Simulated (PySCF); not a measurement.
Excitations are Tamm–Dancoff values on a coarser integration grid. The basis has no diffuse functions, so Rydberg states are missing or too high.

Z-matrix (Å, degrees):
```
In
O 1 1.9915
C 2 1.3957 1 123.63
H 3 1.1052 2 108.72 1 173.03
H 3 1.1075 4 107.01 2 123.18
H 3 1.1080 4 106.93 5 114.33
O 1 1.9990 2 116.29 3 -3.56
C 7 1.3932 1 124.10 2 -178.37
H 8 1.1054 7 108.91 1 179.56
H 8 1.1094 9 106.57 7 122.97
H 8 1.1094 9 106.57 10 114.08
N 1 2.0114 2 117.02 3 177.75
C 12 1.4367 1 124.21 2 -179.20
H 13 1.1006 12 111.56 1 -2.79
H 13 1.1099 14 107.11 12 122.71
H 13 1.1101 14 107.17 15 114.13
C 12 1.4390 13 114.53 14 179.72
H 17 1.1006 12 111.23 13 179.99
H 17 1.1096 18 107.35 12 -122.56
H 17 1.1099 18 107.38 19 -114.51
```
Charge 0, multiplicity 1.

### Question
What is the computed dipole moment, S1 excitation (TDA), total energy, HOMO, S1–T1 gap (TDA), HOMO–LUMO gap, T1 excitation (TDA) and LUMO (PBE-D3(BJ)/def2-TZVP // PBE0-D4/def2-SVP run with PySCF)?

### Answer

```yaml
dipole_moment: 1.62 D
S1 excitation (TDA): 2.69 eV
total_energy: -554.6791 Ha
HOMO: -4.94 eV
S1–T1 gap (TDA): 0.34 eV
HOMO–LUMO gap: 2.53 eV
T1 excitation (TDA): 2.35 eV
LUMO: -2.41 eV
```
